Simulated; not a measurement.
Results of a calculation; reference values are marked as such.
Neutral plutonium, 94 electrons, occupied as [Rn] 5f6 7s2.

Code: a radial shooting solver on a logarithmic mesh with Libxc functionals. Model: Dirac Kohn-Sham, BLYP, spin-unpolarised, spherical densities, point nucleus; open shells fill j = l - 1/2 first.

Energy parts (hartree):
| part | energy |
|---|---|
| total | -29693.4880 |
| kinetic | 36904.2521 |
| electron-nucleus | -77143.0850 |
| Hartree | 11045.2304 |
| exchange-correlation | -499.8854 |

Orbitals (lengths in bohr, moments of r in powers of bohr; <r^-3> diverges for s and p1/2; r(max) is where P^2 peaks):
[
 {"orbital": "1s1/2", "occ.": "2", "eigenvalue (hartree)": "-4487.528", "<r>": "0.01320", "<r^-3>": "-", "r(max)": "0.007793"},
 {"orbital": "2s1/2", "occ.": "2", "eigenvalue (hartree)": "-844.8412", "<r>": "0.05462", "<r^-3>": "-", "r(max)": "0.04692"},
 {"orbital": "2p1/2", "occ.": "2", "eigenvalue (hartree)": "-814.9539", "<r>": "0.04412", "<r^-3>": "-", "r(max)": "0.03330"},
 {"orbital": "2p3/2", "occ.": "4", "eigenvalue (hartree)": "-658.1771", "<r>": "0.05463", "<r^-3>": "38220", "r(max)": "0.04250"},
 {"orbital": "3s1/2", "occ.": "2", "eigenvalue (hartree)": "-214.6361", "<r>": "0.1424", "<r^-3>": "-", "r(max)": "0.1326"},
 {"orbital": "3p1/2", "occ.": "2", "eigenvalue (hartree)": "-201.1026", "<r>": "0.1336", "<r^-3>": "-", "r(max)": "0.1226"},
 {"orbital": "3p3/2", "occ.": "4", "eigenvalue (hartree)": "-164.7711", "<r>": "0.1525", "<r^-3>": "9570", "r(max)": "0.1409"},
 {"orbital": "3d3/2", "occ.": "4", "eigenvalue (hartree)": "-143.6244", "<r>": "0.1313", "<r^-3>": "1707", "r(max)": "0.1081"},
 {"orbital": "3d5/2", "occ.": "6", "eigenvalue (hartree)": "-136.3486", "<r>": "0.1369", "<r^-3>": "1297", "r(max)": "0.1129"},
 {"orbital": "4s1/2", "occ.": "2", "eigenvalue (hartree)": "-55.28632", "<r>": "0.3089", "<r^-3>": "-", "r(max)": "0.2948"},
 {"orbital": "4p1/2", "occ.": "2", "eigenvalue (hartree)": "-49.16067", "<r>": "0.3069", "<r^-3>": "-", "r(max)": "0.2907"},
 {"orbital": "4p3/2", "occ.": "4", "eigenvalue (hartree)": "-39.58485", "<r>": "0.3440", "<r^-3>": "2554", "r(max)": "0.3258"},
 {"orbital": "4d3/2", "occ.": "4", "eigenvalue (hartree)": "-29.91726", "<r>": "0.3398", "<r^-3>": "429.5", "r(max)": "0.3132"},
 {"orbital": "4d5/2", "occ.": "6", "eigenvalue (hartree)": "-28.17012", "<r>": "0.3508", "<r^-3>": "317.3", "r(max)": "0.3232"},
 {"orbital": "4f5/2", "occ.": "6", "eigenvalue (hartree)": "-15.44942", "<r>": "0.3380", "<r^-3>": "79.37", "r(max)": "0.2735"},
 {"orbital": "4f7/2", "occ.": "8", "eigenvalue (hartree)": "-14.98567", "<r>": "0.3433", "<r^-3>": "74.07", "r(max)": "0.2778"},
 {"orbital": "5s1/2", "occ.": "2", "eigenvalue (hartree)": "-12.30443", "<r>": "0.6397", "<r^-3>": "-", "r(max)": "0.6092"},
 {"orbital": "5p1/2", "occ.": "2", "eigenvalue (hartree)": "-9.89075", "<r>": "0.6640", "<r^-3>": "-", "r(max)": "0.6256"},
 {"orbital": "5p3/2", "occ.": "4", "eigenvalue (hartree)": "-7.56425", "<r>": "0.7438", "<r^-3>": "617.6", "r(max)": "0.6980"},
 {"orbital": "5d3/2", "occ.": "4", "eigenvalue (hartree)": "-4.04933", "<r>": "0.8288", "<r^-3>": "86.45", "r(max)": "0.7505"},
 {"orbital": "5d5/2", "occ.": "6", "eigenvalue (hartree)": "-3.70434", "<r>": "0.8571", "<r^-3>": "62.83", "r(max)": "0.7741"},
 {"orbital": "5f5/2", "occ.": "6", "eigenvalue (hartree)": "-0.06795", "<r>": "1.438", "<r^-3>": "6.657", "r(max)": "0.9866"},
 {"orbital": "5f7/2", "occ.": "0", "eigenvalue (hartree)": "-0.03169", "<r>": "1.529", "<r^-3>": "5.882", "r(max)": "1.008"},
 {"orbital": "6s1/2", "occ.": "2", "eigenvalue (hartree)": "-1.77322", "<r>": "1.421", "<r^-3>": "-", "r(max)": "1.296"},
 {"orbital": "6p1/2", "occ.": "2", "eigenvalue (hartree)": "-1.08179", "<r>": "1.598", "<r^-3>": "-", "r(max)": "1.416"},
 {"orbital": "6p3/2", "occ.": "4", "eigenvalue (hartree)": "-0.72121", "<r>": "1.865", "<r^-3>": "89.68", "r(max)": "1.623"},
 {"orbital": "6d3/2", "occ.": "0", "eigenvalue (hartree)": "-0.05178", "<r>": "3.554", "<r^-3>": "3.874", "r(max)": "2.419"},
 {"orbital": "6d5/2", "occ.": "0", "eigenvalue (hartree)": "-0.03759", "<r>": "3.937", "<r^-3>": "2.408", "r(max)": "2.605"},
 {"orbital": "7s1/2", "occ.": "2", "eigenvalue (hartree)": "-0.13717", "<r>": "4.137", "<r^-3>": "-", "r(max)": "3.475"},
 {"orbital": "7p1/2", "occ.": "0", "eigenvalue (hartree)": "-0.04576", "<r>": "5.762", "<r^-3>": "-", "r(max)": "4.611"}
]

The highest occupied level is 5f5/2 at -1.849 eV. Summed over all electrons, <r^2> = 98.51 bohr^2, which gives a Langevin (diamagnetic) susceptibility term of -78 x 10^-6 cm^3/mol.

Run time: the calculation behind this took 0.31 s (wall time) on one thread (processor not recorded).
